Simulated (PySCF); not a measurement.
These 2 structures share the formula C4H10O3. Level of theory: PBE0-D3(BJ)/def2-SVP geometry optimisation, gas phase in PySCF 2.14.0. Energies are electronic, without zero-point or thermal terms, for one conformer each. No frequencies were run at this level. Point groups hold within 0.08 Å.

Task: Rank from lowest to highest electronic energy at this level (kcal/mol).
A. `[OH:1][CH2:2][CH2:3][O:4][CH2:5][CH2:6][OH:7]` with H–O1–C2–C3 -50°, O1–C2–C3–O4 61°, C2–C3–O4–C5 -174°, C3–O4–C5–C6 180°, O4–C5–C6–O7 -61°
B. `[CH3:1][O:2][CH:3]([O:4][CH3:5])[O:6][CH3:7]` with C1–O2–C3–O4 -69°, O2–C3–O4–C5 -64°, O2–C3–O6–C7 -62°

Result: A (0.0), B (2.2).

As drawn, the lower has an O–H bond, which the higher lacks. Neighbours under 2.5 kcal/mol apart (OCCOCCO and COC(OC)OC) can change places with a better method, another conformer or zero-point energy.

```tsv
SMILES	E (Eh)	E rel (kcal/mol)	dipole (D)	point group	A, B, C (MHz)
OCCOCCO	-383.38235	0.0	2.54	near Cs	5248, 1292, 1095
COC(OC)OC	-383.37880	2.2	1.30	C1	3089, 2508, 1588
```

Task: How do the relative energies change in single points at PBE0/pcSseg-1 (no added dispersion term) on the same geometries?

Result: 
```
   SMILES  PBE0-D3(BJ)/def2-SVP (kcal/mol)  PBE0/pcSseg-1 (kcal/mol)  shift
  OCCOCCO                              0.0                       0.0    0.0
COC(OC)OC                              2.2                       3.2   +1.0
```

Each column counts from its own lowest isomer. The order is unchanged; the largest shift is 1.0 kcal/mol.

Task: As an exercise, what shares would exp(−E/RT) give at 298.15 K from these electronic energies alone (no entropy, no degeneracies)?

Result: RT = 0.592 kcal/mol: OCCOCCO 97.7 %, COC(OC)OC 2.3 %.

Wall times with 17 atoms in the input: PBE0/pcSseg-1 NMR shielding (2 runs), 21 to 26 s each; PBE0-D3(BJ)/def2-SVP geometry optimisation (2 runs), 50 to 73 s each. They ran on one thread (processor not recorded). This isn't a like-for-like benchmark.
